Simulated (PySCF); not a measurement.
Bonds: Mg1-C2 2.087 Å, Mg1-S6 2.319 Å, S6-C7 1.833 Å. C2 carries H3, H4, H5; C7 carries H8, H9, H10.

Geometry: PBE0-D3(BJ)/def2-SVP; GIAO shifts from PySCF 2.14, gas phase, non-relativistic, averaged over equivalent atoms.

At wB97X-D/pcSseg-1 (104 basis functions, 12 s wall time on 1 thread of an x86-64 server CPU, shared host):
```csv
atoms,δ (ppm)
C7,8.8
C2,-24.2
H8/H9/H10,1.85
H3/H4/H5,-0.86
S6,-250.7
```

Referencing at the same level of theory: 13C (σref 184.54), 1H (σref 31.38) against TMS; 33S (σref 493.71) vs CS2.

Question: Predict the values at PBE0/pcSseg-1 on the same geometry.

Answer: 
| atoms | δ at PBE0/pcSseg-1 | change |
| --- | --- | --- |
| C7 | 9.5 | +0.7 |
| C2 | -22.8 | +1.4 |
| H8/H9/H10 | 1.95 | +0.10 |
| H3/H4/H5 | -0.81 | +0.05 |
| S6 | -235.0 | +15.7 |

δ = σ(ref) − σ, references computed at the same level: 13C (σref 184.41) and 1H (σref 31.27) vs TMS; CS2 for 33S (σref 495.66).

The largest change is at S6 (sulfur bonded to C, Mg). Cost: 104 basis functions, 11 s wall time on 1 thread of an x86-64 server CPU, shared host.
